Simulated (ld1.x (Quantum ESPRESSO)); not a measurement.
Pseudopotential generation for Mo (Z = 42): PAW, PBEsol, scalar-relativistic.

ld1.x (Quantum ESPRESSO) 7.5 input, shortened:

```
&input
   title='Mo', zed=42., rel=1, dft='PBESOL', iswitch=3,
   config='[Kr] 4d5 5s0.5 5p0'
 /
 &inputp
   pseudotype=3, lpaw=.true., tm=.true., lloc=-1, rcloc=1.75,
   nlcc=.true., rcore=2.20,
   which_augfun='PSQ', rmatch_augfun_nc=.true.
 /
6
4S  1  0   2.00   0.00  2.10  2.30  0.0
5S  2  0   0.50   0.00  2.10  2.30  0.0
4P  2  1   6.00   0.00  1.65  2.10  0.0
5P  3  1   0.00   0.00  1.65  2.10  0.0
4D  3  2   5.00   0.00  1.85  2.40  0.0
4D  3  2   0.00  -0.10  1.85  2.40  0.0
 &test
   configts(1)='4s2 4p6 4d5 5s0.5 5p0'
 /
```

All-electron outer shells of the reference configuration (PBEsol, scalar-relativistic, ld1.x):

```csv
shell,level (eV),outermost node (bohr),outermost maximum (bohr)
3d,-224.16,–,0.32
4s,-67.52,0.51,0.99
4p,-41.69,0.52,1.08
4d,-6.96,0.53,1.38
5s,-6.88,1.34,2.86
5p,-3.31,1.54,3.71
```

(1) Is the overlap operator S = 1 + Σ q|β⟩⟨β| positive definite (Bessel basis up to 400 Ry)?

Answers

(1) No: its lowest eigenvalue is -0.586, in the p channel, so the generalised eigenproblem breaks down once the basis is large enough.

Its largest configuration-test error is -7.7 meV (4s2 4p6 4d5 5s1 5p0). Test run stopped at test 2 of 7 (negative rho).

The ghost test of this file was not conclusive. Its overlap operator is not positive definite in a basis up to 400 Ry (lowest eigenvalue s -0.0038, p -0.59), so the file is unfit for use: the generalised eigenproblem breaks down once the basis is large enough, and its test numbers describe a broken file.

Cost: the run behind this took 2.6 s of wall time on one thread (processor not recorded).
